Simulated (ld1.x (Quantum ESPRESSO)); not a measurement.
**hafnium: RRKJ pseudisation with BLYP, fully relativistic reference atom.**

ld1.x (Quantum ESPRESSO) 7.5 input, shortened:

```
&input
   title='Hf', zed=72., rel=2, dft='BLYP', iswitch=3,
   config='[Xe] 4f14 5d2 6s1.5 6p0.5', rel_dist='average'
 /
 &inputp
   pseudotype=2, tm=.false., rho0=0.02, lloc=0,
   nlcc=.true., new_core_ps=.true., rcore=0.70
 /
3
5P  2  1   6.00   0.00  1.30  1.30  0.0
5D  3  2   2.00   0.00  1.60  1.60  0.0
6S  1  0   1.50   0.00  2.75  2.75  0.0
 &test
   configts(1)='5p6 5d2 6s1.5 6p0.5'
 /
```

Open shells are filled in proportion to 2j + 1 (rel_dist='average').

Occupied shells without a wave of their own: 6p. They enter only through the test configuration that unscreens the potential, and ld1.x also counts them in the model core charge.

All-electron outer shells of the reference configuration (BLYP, scalar-relativistic, ld1.x):

| shell | level (eV) | outermost node (bohr) | outermost maximum (bohr) |
| --- | --- | --- | --- |
| 5s | -67.56 | 0.55 | 1.01 |
| 5p | -36.11 | 0.60 | 1.16 |
| 4f | -17.33 | – | 0.45 |
| 6s | -5.47 | 1.37 | 2.85 |
| 5d | -3.18 | 0.67 | 1.69 |
| 6p | -1.62 | 1.66 | 4.05 |

(1) Does this generation succeed?

Answers

(1) No. ld1.x (Quantum ESPRESSO) 7.5 stopped with "compute_phi: phi has nodes before r_c": the RRKJ expansion in Bessel functions gave a pseudo-wave with a node inside its radius. Before that it printed "This function has    1 nodes for 0 < r <    1.314".

Run time: the run behind this lasted 0.14 s of wall time on one thread (processor not recorded).
